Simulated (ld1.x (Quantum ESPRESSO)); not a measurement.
**Configuration tests for astatine (At) (TM semilocal)**

| Item | Value |
| --- | --- |
| Element | At (Z = 85) |
| Generator | ld1.x (Quantum ESPRESSO) 7.5 |
| Type | norm-conserving Troullier–Martins (semilocal form) |
| Functional | LDA (PZ) |
| Relativity | scalar-relativistic |
| Frozen core | [Xe] 4f14 5d10 |
| Valence charge | 7 |
| Reference configuration | 6s2 6p5 |
| Partial waves | 6s (bound): rc 1.55 bohr; 6p (bound): rc 2.10 bohr; 6d channel at 0.3 Ry: rc 2.30 bohr |
| Local potential | the d channel |
| Core correction | none |

Energies are relative to the spin-unpolarised reference configuration 6s2 6p5; without spin polarisation the order of configurations can differ from experiment. Spin-polarised rows fill each open shell by Hund’s rule, majority spin first. The frozen-core shift is the all-electron ΔE with the core orbitals held at their reference shape minus the fully relaxed ΔE.

| valence configuration | charge | ΔE all-electron (eV) | error AE − PS (meV) | frozen-core shift (meV) |
| --- | --- | --- | --- | --- |
| 6s2 6p4 | +1 | 10.692 | -0.5 | +11 |
| 6s2 6p3 | +2 | 29.654 | +12 | +57 |
| 6s2 6p2 | +3 | 57.609 | +53 | +178 |
| 6s2 6p1 | +4 | 95.131 | +156 | +430 |
| 6s2 6p5.3 | -0.3 | -1.730 | +1.1 | -0.4 |
| 6s1 6p5 | +1 | 24.333 | +3.5 | +50 |
| 6s2 6p4.5 | +0.5 | 4.365 | -1.1 | +3.0 |
| 6s2 6p5 (spin-polarised) | 0 | -0.110 | +21 | +1.0 |
| 6s2 6p4 (spin-polarised) | +1 | 10.181 | +112 | +17 |

Levels in the configuration 6s2 6p5 (spin-polarised):

```json
{"level": "6s up", "all-electron (eV)": "-19.856", "pseudo (eV)": "-19.937"}
{"level": "6p up", "all-electron (eV)": "-7.059", "pseudo (eV)": "-7.096"}
{"level": "6s down", "all-electron (eV)": "-19.437", "pseudo (eV)": "-19.337"}
{"level": "6p down", "all-electron (eV)": "-6.618", "pseudo (eV)": "-6.570"}
```

A variational frozen-core shift is positive and of second order in the change. This column holds negative values, so the frozen-core run of ld1.x carries numerical noise or an error of first order here, and the column gives no more than the rough size of the effect.

Timing: the calculation behind this took 3.2 s on one thread (processor not recorded).
